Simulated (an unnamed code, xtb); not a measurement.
PBE against PBE0 for SiF2(OH)2, multiplicity 1. Each level is taken at its own relaxed geometries (xtb for GFN2-xTB; the unnamed code for the rest; where no basis is named, def2-TZVP; correlated levels with the program's default frozen cores; DFT functionals carry a dispersion term only where D3 is named).

The structure compared is the lowest at PBE0 among those that both levels reach and that pass the checks made (modes over 15 cm⁻¹, clear bonding, no singlet with degenerate open orbitals and, where defined, T1 under 0.022 for singlets or 0.03 for open shells and <S²> within 0.1 of the pure value). Its geometry at PBE0:

```xyz
7

Si     0.1878     0.0380     0.2883
F      0.1098    -0.1109     1.8539
F      1.7274    -0.0375    -0.0697
O     -0.4554     1.4652    -0.0837
H     -0.7527     1.6154    -0.9814
O     -0.6025    -1.1421    -0.4835
H     -0.2146    -2.0170    -0.5238
```
Charge 0, spin multiplicity 1.

```json
[
 {"quantity": "O[Si](O)(F)F (C2) above O[Si](O)(F)F (C1) [another conformation, H–O–Si–O torsions 155° against 38/166°] (kcal/mol)", "GFN2-xTB": "-", "PBE": "(withheld)", "PBE0": "0.2", "MP2": "0.3"},
 {"quantity": "O[Si](O)(F)F (C2) above O[Si](O)(F)F (C1) [another conformation, H–O–Si–O torsions 61° against 38/166°] (kcal/mol)", "GFN2-xTB": "-", "PBE": "(withheld)", "PBE0": "0.5", "MP2": "0.4"},
 {"quantity": "Cs saddle (mode on H atoms) above the C1 minimum (kcal/mol)", "GFN2-xTB": "0.0", "PBE": "(withheld)", "PBE0": "0.1", "MP2": "0.1"},
 {"quantity": "Cs saddle (mode on H atoms) above the C1 minimum (kcal/mol)", "GFN2-xTB": "-", "PBE": "(withheld)", "PBE0": "1.6", "MP2": "1.7"},
 {"quantity": "mean F–Si bond (Å)", "GFN2-xTB": "1.591", "PBE": "(withheld)", "PBE0": "1.579", "MP2": "1.582"},
 {"quantity": "mean O–H bond (Å)", "GFN2-xTB": "0.953", "PBE": "(withheld)", "PBE0": "0.958", "MP2": "0.962"},
 {"quantity": "mean O–Si bond (Å)", "GFN2-xTB": "1.599", "PBE": "(withheld)", "PBE0": "1.613", "MP2": "1.619"},
 {"quantity": "highest mode (cm⁻¹)", "GFN2-xTB": "3681", "PBE": "(withheld)", "PBE0": "3942", "MP2": "3901"},
 {"quantity": "harmonic zero-point energy (kcal/mol)", "GFN2-xTB": "20.56", "PBE": "21.13", "PBE0": "21.94", "MP2": "21.88"}
]
```

Question: Estimate the withheld PBE values from the levels shown.

Answer: 
- O[Si](O)(F)F (C2) above O[Si](O)(F)F (C1) [another conformation, H–O–Si–O torsions 155° against 38/166°] (kcal/mol), PBE: 0.2
- O[Si](O)(F)F (C2) above O[Si](O)(F)F (C1) [another conformation, H–O–Si–O torsions 61° against 38/166°] (kcal/mol), PBE: 0.4
- Cs saddle (mode on H atoms) above the C1 minimum (kcal/mol), PBE: 0.2
- Cs saddle (mode on H atoms) above the C1 minimum (kcal/mol), PBE: 1.6
- mean F–Si bond (Å), PBE: 1.598
- mean O–H bond (Å), PBE: 0.969
- mean O–Si bond (Å), PBE: 1.631
- highest mode (cm⁻¹), PBE: 3783

PBE − PBE0: O[Si](O)(F)F (C2) above O[Si](O)(F)F (C1) [another conformation, H–O–Si–O torsions 155° against 38/166°] (kcal/mol) -0.1; O[Si](O)(F)F (C2) above O[Si](O)(F)F (C1) [another conformation, H–O–Si–O torsions 61° against 38/166°] (kcal/mol) 0.0; Cs saddle (mode on H atoms) above the C1 minimum (kcal/mol) +0.1; Cs saddle (mode on H atoms) above the C1 minimum (kcal/mol) 0.0; mean F–Si bond (Å) +0.019; mean O–H bond (Å) +0.011; mean O–Si bond (Å) +0.018; highest mode (cm⁻¹) -159; harmonic zero-point energy (kcal/mol) -0.81.

A dash: that level gave no like point that passes the checks.

Energy differences are electronic, without zero-point terms. The ab initio and DFT runs are restricted. MP2 started from a stationary point reached with PBE0/def2-TZVP. Only some starts were tried; other isomers or loose complexes may lie lower. Modes are matched by rank, not by symmetry. 

PBE0 is itself an approximate functional, so these are differences between two approximations. Differences are taken before rounding.
Bonds are judged by distance (1.2 times the sum of covalent radii, 1.32 for bridging hydrogen, 1.5 where pieces are held stiffly; atoms across a flat four-ring of two O, N, S or halogen bridges, and doubly bridged s-block atoms, are not joined).
